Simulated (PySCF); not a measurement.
How methods differ on the ionisation energy of Lr⁹⁵⁺

Lr⁹⁵⁺ [He] 2s2 2p4 (3P) → Lr⁹⁶⁺ [He] 2s2 2p3 (4S), as a difference of total energies. Computed with PySCF 2.14 in an even-tempered Gaussian basis (18 s from 89 bohr⁻², ratio 2.2; 13 p from 120 bohr⁻², ratio 2.2; 5 d from 440 bohr⁻², ratio 2.4; 5 f from 660 bohr⁻², ratio 2.4; 4 g from 990 bohr⁻², ratio 2.4), with scalar relativity by spin-free X2C-1e. Correlated levels: nothing frozen; virtual orbitals above 40 to 60 times the deepest correlated orbital energy dropped. The calculations carry no spin-orbit coupling.

```json
{"method": "UHF", "ionisation energy (eV)": "35308.2"}
{"method": "LDA", "ionisation energy (eV)": "35293.3"}
{"method": "PBE", "ionisation energy (eV)": "35313.1"}
{"method": "PBE0", "ionisation energy (eV)": "35312.3"}
{"method": "r2SCAN", "ionisation energy (eV)": "35318.3"}
{"method": "revPBE", "ionisation energy (eV)": "35312.7"}
{"method": "B97-3", "ionisation energy (eV)": "35311.2"}
{"method": "MP2 (all electrons)", "ionisation energy (eV)": "35310.3"}
{"method": "SCS-MP2 (all electrons)", "ionisation energy (eV)": "35310.5"}
```

Q: How much does correlation contribute at MP2 (all electrons)?

A: 35310.3 − (35308.2) = 2.1 eV, measured against UHF.

Spin-orbit coupling is strong in these open shells (close to jj coupling). The scalar numbers leave it out and a first-order estimate fails, so it can dominate the gap to the real levels.

For this ion Breit and QED terms and the two-electron picture change, all absent here, outweigh the differences among the correlated methods.

For comparison: 33400 ± 400 eV (theoretical estimate listed by NIST; NIST Atomic Spectra Database, ionization energies).
